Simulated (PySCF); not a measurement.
Isomers of C7H12O, mass 112.089 u with the commonest isotopes. Computed with PBE0/pcSseg-1 in PySCF (dipole) on a GFN2-xTB geometry, gas phase. One conformer each, none proved a minimum here; rigid rotors.

Question: Order these by radius of gyration √(Σ m r²/M), largest first.
A. `[CH3:1][CH:2]([CH3:3])[O:4][C@H:5]1[C@@H:6]2[CH2:7][C@H:8]12` with C1–C2–O4–C5 155°, C2–O4–C5–C6 -162°
B. `[CH3:1][C@@H:2]([CH:3]=[O:4])[CH:5]1[CH2:6][CH2:7][CH2:8]1` with C1–C2–C3–O4 -130°, C1–C2–C5–C6 70°, C2–C5–C6–C7 130°, C5–C6–C7–C8 -11°, C6–C7–C8–C5 11°, C2–C5–C8–C7 -130°
C. `[CH2:1]=[CH:2]/[CH:3]=[CH:4]/[C@@H:5]([CH3:6])[CH2:7][OH:8]` with C1–C2–C3–C4 178°, C3–C4–C5–C6 129°, C4–C5–C7–O8 64°, C5–C7–O8–H -53°
D. `[CH3:1][CH2:2][C:3]1=[CH:4][CH2:5][CH2:6][CH2:7][O:8]1` with C1–C2–C3–C4 -109°, C3–C4–C5–C6 16°, C4–C5–C6–C7 -45°, C5–C6–C7–O8 62°, C6–C7–O8–C3 -45°

Answer: C (2.381 Å), A (2.180 Å), B (2.072 Å), D (1.996 Å).

Question: Order these by rotational constant A, smallest first.
A. `[CH3:1][C@@H:2]([CH:3]=[O:4])[CH:5]1[CH2:6][CH2:7][CH2:8]1` with C1–C2–C3–O4 -130°, C1–C2–C5–C6 70°, C2–C5–C6–C7 130°, C5–C6–C7–C8 -11°, C6–C7–C8–C5 11°, C2–C5–C8–C7 -130°
B. `[CH3:1][CH:2]([CH3:3])[O:4][C@H:5]1[C@@H:6]2[CH2:7][C@H:8]12` with C1–C2–O4–C5 155°, C2–O4–C5–C6 -162°
C. `[CH3:1][CH2:2][C:3]1=[CH:4][CH2:5][CH2:6][CH2:7][O:8]1` with C1–C2–C3–C4 -109°, C3–C4–C5–C6 16°, C4–C5–C6–C7 -45°, C5–C6–C7–O8 62°, C6–C7–O8–C3 -45°
D. `[CH2:1]=[CH:2]/[CH:3]=[CH:4]/[C@@H:5]([CH3:6])[CH2:7][OH:8]` with C1–C2–C3–C4 178°, C3–C4–C5–C6 129°, C4–C5–C7–O8 64°, C5–C7–O8–H -53°

Answer: A (3229 MHz), D (3347 MHz), C (4185 MHz), B (5284 MHz).

Question: Order these by rotational constant C, smallest first.
A. `[CH3:1][C@@H:2]([CH:3]=[O:4])[CH:5]1[CH2:6][CH2:7][CH2:8]1` with C1–C2–C3–O4 -130°, C1–C2–C5–C6 70°, C2–C5–C6–C7 130°, C5–C6–C7–C8 -11°, C6–C7–C8–C5 11°, C2–C5–C8–C7 -130°
B. `[CH2:1]=[CH:2]/[CH:3]=[CH:4]/[C@@H:5]([CH3:6])[CH2:7][OH:8]` with C1–C2–C3–C4 178°, C3–C4–C5–C6 129°, C4–C5–C7–O8 64°, C5–C7–O8–H -53°
C. `[CH3:1][CH:2]([CH3:3])[O:4][C@H:5]1[C@@H:6]2[CH2:7][C@H:8]12` with C1–C2–O4–C5 155°, C2–O4–C5–C6 -162°
D. `[CH3:1][CH2:2][C:3]1=[CH:4][CH2:5][CH2:6][CH2:7][O:8]1` with C1–C2–C3–C4 -109°, C3–C4–C5–C6 16°, C4–C5–C6–C7 -45°, C5–C6–C7–O8 62°, C6–C7–O8–C3 -45°

Answer: B (820.9 MHz), C (1004 MHz), A (1092 MHz), D (1194 MHz).

```json
{"SMILES": "CCC1=CCCCO1", "point group": "C1", "Ia (u·Å²)": "120.75", "Ib (u·Å²)": "349.27", "Ic (u·Å²)": "423.34", "κ": "-0.83", "μa (D)": "0.87", "μb (D)": "0.24", "μc (D)": "0.40"}
{"SMILES": "CC(C)O[C@H]1[C@@H]2C[C@@H]21", "point group": "C1", "Ia (u·Å²)": "95.65", "Ib (u·Å²)": "466.31", "Ic (u·Å²)": "503.18", "κ": "-0.96", "μa (D)": "0.21", "μb (D)": "0.07", "μc (D)": "0.95"}
{"SMILES": "C[C@@H](C=O)C1CCC1", "point group": "C1", "Ia (u·Å²)": "156.52", "Ib (u·Å²)": "343.54", "Ic (u·Å²)": "462.83", "κ": "-0.65", "μa (D)": "1.78", "μb (D)": "2.13", "μc (D)": "0.88"}
{"SMILES": "C=C/C=C/[C@@H](C)CO", "point group": "C1", "Ia (u·Å²)": "151.01", "Ib (u·Å²)": "504.08", "Ic (u·Å²)": "615.67", "κ": "-0.86", "μa (D)": "0.65", "μb (D)": "1.44", "μc (D)": "0.57"}
```

Run times: 4 timed runs behind this (PBE0/pcSseg-1 NMR shielding; inputs of 20 atoms) took 28 to 84 s of wall time each, on one thread of Intel Xeon at 2.7 GHz (where recorded). Some hosts were shared, so the times are rough.
